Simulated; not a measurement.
The numbers below are computed, except where a source is named.
All-electron atom: the helium ion He+ in 1s0.75 2p0.25 (fractional occupations, a model configuration). Level of theory: scalar-relativistic Kohn-Sham, exchange-only LDA, spin-polarised, spherical densities, finite nucleus; open shells are filled with parallel spins first; Gaussian nuclear charge, rms radius 1.6755 fm (a radial shooting solver on a logarithmic mesh with Libxc functionals).

Unscreened Slater integrals over Kohn-Sham orbitals (hartree). They are taken over the spin-up orbitals. Empty in this configuration: 2s.

| integral | value |
|---|---|
| F0(2p,2p) | 0.28817 |
| F2(2p,2p) | 0.13663 |
| F0(2p,1s) | 0.39525 |
| G1(2p,1s) | 0.060262 |
| F0(2p,2s) | 0.27010 |
| G1(2p,2s) | 0.16024 |
| F0(1s,1s) | 1.2446 |
| F0(1s,2s) | 0.36003 |
| G0(1s,2s) | 0.031209 |
| F0(2s,2s) | 0.25817 |

Derived for the open shells (J is the average intra-shell exchange parameter used in DFT+U). 2p: J = F2/5 = 0.02733 hartree.

Cost: the calculation behind this needed 0.05 s of wall time on one thread (processor not recorded).
